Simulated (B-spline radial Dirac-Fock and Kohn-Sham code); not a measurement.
# Lβ2 (L3-N5) energies across the elements Bi to Bk

Model: Dirac-Fock ΔSCF + Breit + QED. Program: a radial atomic solver. Free neutral atoms. No correlation.

The screening constant σ is defined by E = 0.1875·Ry·(Z − σ)², the hydrogen-like form of Moseley's law.

```tsv
Z	element	computed (eV)	tabulated (eV)	√E	σ
83	Bi	12974.6	12978.6	113.91	11.68
84	Po	13336.2	13341.0	115.48	11.70
85	At	13703.2	13708.0	117.06	11.71
86	Rn	14075.5	14080.0	118.64	11.72
87	Fr	14453.2	14458.0	120.22	11.73
88	Ra	14836.4	14841.0	121.80	11.74
89	Ac	?	?	?	?
90	Th	15618.8	15623.0	124.98	11.75
91	Pa	16018.8	16025.0	126.57	11.76
92	U	16424.0	16431.0	128.16	11.76
93	Np	16834.5	16839.0	129.75	11.77
94	Pu	17250.9	17259.0	131.34	11.77
95	Am	17672.4	17681.0	132.94	11.77
96	Cm	18098.9	18108.0	134.53	11.77
97	Bk	18531.6	18537.0	136.13	11.77
```

Question: Estimate the missing row, Ac.

Answer: Computed 15224.9 eV, tabulated 15230.0 eV, √E = 123.39, σ = 11.75.

Tabulated energies: xraylib 4.2 line table, elements in their standard states.
